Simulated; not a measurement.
Starting geometry of a relaxation: Cd(Et) (intended: SMILES C[CH2][Cd]), reference geometry (rough xTB geometry).

```xyz
8

Cd     1.0391     1.9307     1.3437
C      0.6941    -0.2413     0.2040
C     -0.7049    -0.0915    -0.3616
H      0.7505    -1.0549     0.9308
H      1.4369    -0.3804    -0.5851
H     -0.7541     0.7424    -1.0697
H     -1.4332     0.0850     0.4376
H     -1.0285    -0.9901    -0.8997
```
Charge 0, spin multiplicity 2.

Method: PBE0-D3(BJ)/def2-TZVP with def2 ECPs, unrestricted as run.

After 6 energy evaluations the energy has fallen by 2.44 kcal/mol and the intended bonds are there. The end point (Cs): minimum.

Final geometry:
Bonds (Å): Cd1–C2 2.321, C2–C3 1.507, C2–H4 1.090, C2–H5 1.090, C3–H6 1.093, C3–H7 1.093, C3–H8 1.098; angles (°): Cd1–C2–C3 112.1, Cd1–C2–H4 102.5, Cd1–C2–H5 102.5, C3–C2–H4 114.2, C3–C2–H5 114.2, H4–C2–H5 110.2, C2–C3–H6 112.1, C2–C3–H7 112.1, C2–C3–H8 111.2, H6–C3–H7 107.4, H6–C3–H8 106.8, H7–C3–H8 106.8.

At the end point <S²> = 0.76. Spin–orbit coupling is left out, which matters for heavy atoms. The multiplicity was held at 2; other spin states were not compared, and one may lie lower. Bonds are judged by distance (1.2 times the sum of covalent radii, 1.32 for bridging hydrogen, 1.5 where pieces are held stiffly; atoms across a flat four-ring of two O, N, S or halogen bridges, and doubly bridged s-block atoms, are not joined).
